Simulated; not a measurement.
Starting geometry of a relaxation: [HOSi]+ (intended: SMILES [OH+]=[Si]), positions of O1 and Si2 exchanged.

```xyz
3

O      1.3420     0.0274     0.0122
Si    -0.1864    -0.0058    -0.0019
H     -1.1556    -0.0216    -0.0103
```
Charge +1, spin multiplicity 1.

The numbers are results of frozen-core CCSD(T)/def2-TZVP, restricted as run, not measurements.

After 7 energy evaluations the energy has fallen by 132.1 kcal/mol and it keeps the bonding that the shown geometry already has, which is not the intended one. The end point (C∞v): minimum.

Final geometry:
```xyz
3

O      1.4943     0.0291     0.0134
Si    -0.0064    -0.0002    -0.0001
H     -1.4879    -0.0290    -0.0134
```

Another start of this set ends 63.8 kcal/mol lower at this level (the intended structure, SMILES [OH+]=[Si]; C∞v). The T1 diagnostic is 0.032, a warning sign for a single-reference method. Bonds are judged by distance (1.2 times the sum of covalent radii, 1.32 for bridging hydrogen, 1.5 where pieces are held stiffly; atoms across a flat four-ring of two O, N, S or halogen bridges, and doubly bridged s-block atoms, are not joined).
